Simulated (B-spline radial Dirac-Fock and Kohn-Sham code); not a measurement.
**Characteristic X-ray lines: Es⁸⁺**

System: einsteinium as Es⁸⁺, configuration [Rn] 5f5.

Calculated with a B-spline atomic structure program, using Dirac-Fock ΔSCF + Breit + QED. A line energy is the difference of two single-hole energies; the list is a selection of electric-dipole transitions between resolved j subshells. Correlation energy is missing from these numbers.

```tsv
line	energy (eV)	wavelength (Å)
K-N3	137048.7	0.090467
K-N2	136694.9	0.090701
K-M3	133117.9	0.093139
K-M2	131820.7	0.094055
K-L3	118006.8	0.10507
K-L2	112526.0	0.11018
L1-O3	26529.2	0.46735
L2-O4	25725.7	0.48195
L1-N3	25451.2	0.48714
L1-N2	25097.3	0.49401
L2-N4	24829.7	0.49934
L2-N1	23973.6	0.51717
L1-M3	21520.4	0.57613
L2-M4	21242.5	0.58366
L3-O5	20259.0	0.61200
L1-M2	20223.1	0.61308
L3-O1	19946.3	0.62159
L3-N5	19412.1	0.63870
L3-N4	19348.9	0.64078
L2-M1	18872.6	0.65696
```
